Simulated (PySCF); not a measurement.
## Electron correlation in Mt⁹⁸⁺ (meitnerium, charge +98)

[Ne] 3s1, 2S determinant. Computed with PySCF 2.14 in an uncontracted even-tempered set (16 s from 43 bohr⁻², ratio 2.5; 13 p from 56 bohr⁻², ratio 2.5; 4 d from 200 bohr⁻², ratio 2.7; 4 f from 300 bohr⁻², ratio 2.7), with scalar relativity by spin-free X2C-1e. Frozen: 1s2; 9 electrons correlated; the 18 highest virtual orbitals of each spin left out.

```csv
level,correlation energy (mhartree)
CCSD,-428.51
(T),-0.03
CCSD(T),-428.54
```

Diagnostics: T1 = 1.7e-05, D1 = 0.0001, largest double amplitude 0.001.

Cost of the coupled-cluster step: of the order of 28 core-seconds, for 9 correlated electrons.

At this charge the one-electron X2C treatment keeps the bare 1/r₁₂, with no two-electron picture change or Breit term. The effect here is smaller than on the frozen 1s shell; and a scalar Hamiltonian misses the large spin-orbit splitting of the p shells, which matters for ns² → np² pairs.
